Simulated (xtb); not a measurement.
xtb input:

```bash
xtb mol.xyz --gfn 1 --opt tight --chrg 1 --uhf 0
```
mol.xyz:
```
7

F      0.53220193     0.61564674    -0.07009052
H      0.09619833     0.17871984    -0.90952633
H      0.26272477     0.23647941     0.86225648
F     -0.09754500    -0.26290312     2.00853203
H      0.23644486     0.05854649     2.82773869
F     -0.46809945    -0.39142964    -1.93403716
H     -0.29438533    -0.12557155    -2.82010798
```

Problem. Predict the final energy.

Solution. -17.01046 Eh (GFN1-xTB).

It need not be the lowest isomer of its formula.
